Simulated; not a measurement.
Results of a calculation; reference values are marked as such.
Spin polarisation of the 4f6 shell in neutral samarium. Start: [Xe] 4f(up 3, down 3) 6s2; electrons of 4f are moved from spin down to spin up, other shells keep equal spins. Level of theory: scalar-relativistic Kohn-Sham, r2SCAN, spin-polarised, spherical densities, finite nucleus; meta-GGA in the generalised Kohn-Sham scheme; Fermi nuclear charge, rms radius of each element as measured or else 0.836 A^(1/3) + 0.57 fm (a radial shooting solver on a logarithmic mesh with Libxc functionals). Estimate the energy gained and the exchange splitting at a moment of 4 Bohr magnetons.

Answer. At moment 4 the spin-polarisation energy is -3.668 eV and the 4f exchange splitting 3.647 eV, that is 0.912 eV per Bohr magneton; E = -I m^2/4 would give I = 0.917 eV.

Of two timed runs behind this, the shorter needed 0.24 s of wall time and the longer 0.54 s, on one thread (processor not recorded).
